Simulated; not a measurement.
Reactions of BFH7NSi2 (`B[SiH](F)[SiH2]N`).

Computed with an electronic-structure code on PBE0-D4/def2-TZVP structures; ΔE is electronic, products minus reactants. CCSD(T)/CBS adds triple-zeta CCSD(T) − MP2 to the extrapolated MP2 energy (def2 sets, frozen cores). This one scheme is used for every species. Double bonds are as drawn, so ΔE can hold a change between cis and trans. DFT in def2-TZVPP. B3LYP here is the variant with VWN-RPA as its local correlation; programs differ in this. def2 core potentials past Kr. For Br, Sn, Te outer-core shells are correlated without core-valence functions, which leaves a few kJ/mol of doubt a bond. Scalar relativity is left out up to krypton. One conformer a species, not always the lowest. Close contacts that the SMILES don't draw, and that count in the energies: Br···B 2.28 Å in `BC(C)Br`.

```tsv
reaction	MP2/CBS(def2) (kJ/mol)	B3LYP-D4 (kJ/mol)	ωB97M-V (kJ/mol)	PBE-D4 (kJ/mol)	CCSD(T)/CBS(def2) (kJ/mol)
`B[SiH](F)[SiH2]N` + `CC(Br)Br` → `BC(C)Br` + `N[SiH2][SiH](F)Br`	-224	-207	-218	-207	-214
`B[SiH](F)[SiH2]N` + `[AlH2][SH]` → `B[S][AlH2]` + `N[SiH2][SiH2]F`	-112	-98	-102	-93	-102
`B[SiH](F)[SiH2]N` + `ClB[TeH]` → `B[SiH](F)BCl` + `N[SiH2][TeH]`	4	7	2	13	5
`B[SiH](F)[SiH2]N` + HCl → `B[SiH](F)Cl` + `N[SiH3]`	-124	-108	-117	-92	-113
`B[SiH](F)[SiH2]N` → `B[SiH](N)F` + `[SiH2]`	215	202	194	222	201
`B[SiH](F)[SiH2]N` + `BC=C` → `B[SiH](B)F` + `C=C[SiH2]N`	32	37	31	40	31
`B[SiH](F)[SiH2]N` + H₂O → `B[SiH](O)F` + `N[SiH3]`	-117	-108	-116	-84	-110
`B[SiH](F)[SiH2]N` + `C=CB(F)F` → `B[SiH](F)C=C` + `N[SiH2]B(F)F`	34	41	36	45	36
`B[SiH](F)[SiH2]N` → `B[SiH2]N` + `F[SiH]`	207	193	184	209	195
`B[SiH](F)[SiH2]N` + `N/C=[CH]/[SnH3]` → `B/C(N)=[CH]/[SnH3]` + `N[SiH2][SiH2]F`	-51	-42	-42	-36	-44
```

Largest T1 diagnostic: 0.015, for `F[SiH]`.

Wall-clock times of runs on species here (2 to 13 atoms): PBE-D4/def2-TZVPP single point (27 runs), 0.25 to 15 s each on 2 to 4 threads, plus one NVIDIA H100 GPU for one of the runs; PBE0-D4/def2-TZVP vibrational analysis (21 runs), 0.8 s to 7 min each on 2 to 4 threads. They ran on various AMD EPYC, Arm Neoverse and Intel Xeon processors (where recorded). Some hosts and some GPUs were shared, and the program was a development build.
